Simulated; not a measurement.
Geometry optimisation, RKS PBE0/6-31G*.

Input:

```yaml
crystal:
  periodic: [false, false, false]
  atoms:
    - { symbol: B, position_ang: [0.109713, -0.29349, -0.027759] }
    - { symbol: Cl, position_ang: [0.068461, -0.689125, 1.763153] }
    - { symbol: C, position_ang: [1.465773, -0.26171, -0.793392] }
    - { symbol: H, position_ang: [1.729389, -1.280196, -1.11204] }
    - { symbol: H, position_ang: [1.383008, 0.354273, -1.694963] }
    - { symbol: H, position_ang: [2.293729, 0.109845, -0.179846] }
    - { symbol: H, position_ang: [-0.972844, -0.252643, -0.532619] }
    - { symbol: "N", position_ang: [-0.009061, 2.293407, 0.843699] }
    - { symbol: H, position_ang: [0.852119, 2.67578, 1.220761] }
    - { symbol: H, position_ang: [-0.586271, 3.047804, 0.483759] }
    - { symbol: H, position_ang: [-0.503415, 1.823755, 1.622849] }
basis:
  gaussian: { orbitals: "6-31G*" }
hamiltonian:
  xc: pbe0
relax:
  f_tol: 0.03
  max_steps: 50
output:
  orbitals: {}
```

Command:

```bash
$ dft run input.yaml --threads 1 --pin off --max-ram 2048MiB --backend cpu --events-out ev --progress --plain --runs-dir out
```

Task: Where does it end, and by what steps?

Result: It converged. After 9 steps the energy has fallen by 1.080 eV; H10 moved furthest, 0.95 Å. Joined: B1–N8 (2.73 → 1.64 Å).

| step | energy less start (eV) | largest force component (eV/Å) | accepted |
| --- | --- | --- | --- |
| 0 | 0.0000 | 0.933 | yes |
| 1 | -0.1832 | 0.830 | yes |
| 2 | -0.3999 | 1.222 | yes |
| 3 | -0.7268 | 1.190 | yes |
| 4 | -0.9996 | 0.641 | yes |
| 5 | -1.0477 | 0.689 | yes |
| 6 | -1.0699 | 0.090 | yes |
| 7 | -1.0683 | 0.163 | no |
| 8 | -1.0770 | 0.102 | yes |
| 9 | -1.0802 | 0.026 | yes |

```xyz
11
Properties=species:S:1:pos:R:3
B 0.084 0.209 0.233
Cl 0.217 -0.723 1.859
C 1.365 0.032 -0.703
H 1.446 -1.011 -1.028
H 1.307 0.639 -1.620
H 2.310 0.277 -0.197
H -0.992 0.012 -0.280
N 0.031 1.769 0.741
H 0.899 2.016 1.217
H -0.107 2.414 -0.037
H -0.731 1.894 1.408
```

The run took 53 s on 1 thread of AMD EPYC 7R43 64-Core Processor (Zen 3), on a shared host, peak memory 0.17 GiB.
